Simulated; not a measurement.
Ligand exchange: C3H8ClGa + GeH3(CH3) → C3H9Ga + GeH2(CH3)Cl

Species: C3H8ClGa `C[CH2][Ga]([CH3])[Cl]`, singlet; GeH3(CH3) (methyl germane), singlet; C3H9Ga `C[CH2][GaH][CH3]`, singlet; GeH2(CH3)Cl, singlet. The partners trade Cl for H: Ga–Cl and Ge–H bonds give way to Ga–H and Ge–Cl.

Shapes, held fixed at every level: PBE0-D4/def2-TZVP. Flexible molecules stand in one conformer, not always the lowest. Programs: an electronic-structure code. The zero-point and thermal change to 298 K, harmonic and unscaled (PBE0-D4/def2-TZVP), is -3.2 kJ/mol.

| level | kind | ΔH(298 K) (kJ/mol) | less CCSD(T)/def2-TZVPP |
| --- | --- | --- | --- |
| SPW92/def2-TZVPP | LDA | +63.1 | -0.8 |
| PBE0-D4/def2-TZVPP | global hybrid | +62.4 | -1.5 |
| r2SCAN0-D4/def2-TZVPP | global hybrid | +64.4 | +0.5 |
| wB97M-V/def2-TZVPP | range-separated hybrid | +60.4 | -3.5 |
| wB97X-V/def2-TZVPP | range-separated hybrid | +60.9 | -3.0 |
| MP2/def2-SVP | perturbation theory | +73.9 | +10.0 |
| CCSD(T)/def2-TZVPP | coupled cluster or CI | +63.9 | 0.0 |

The highest level, CCSD(T)/def2-TZVPP, gives ΔH(298 K) = +63.9 kJ/mol; the levels span +60.4 to +73.9. The column of differences is taken from that level and isn't an error. No measured value is set beside it here. Relativity is left out for Ga, Ge. Outer-core shells of Ga, Ge are correlated, in sets that cover them unevenly.

Run times: 32 timed runs behind this (inputs of 8 to 13 atoms) took 1.2 s to 3.1 min of wall time each (median 9.5 s), on 2 to 4 threads of AMD EPYC 7R13 (where recorded), plus one NVIDIA H100 GPU for 8 of the runs. Some hosts and some GPUs were shared with other jobs. The program was a development build.
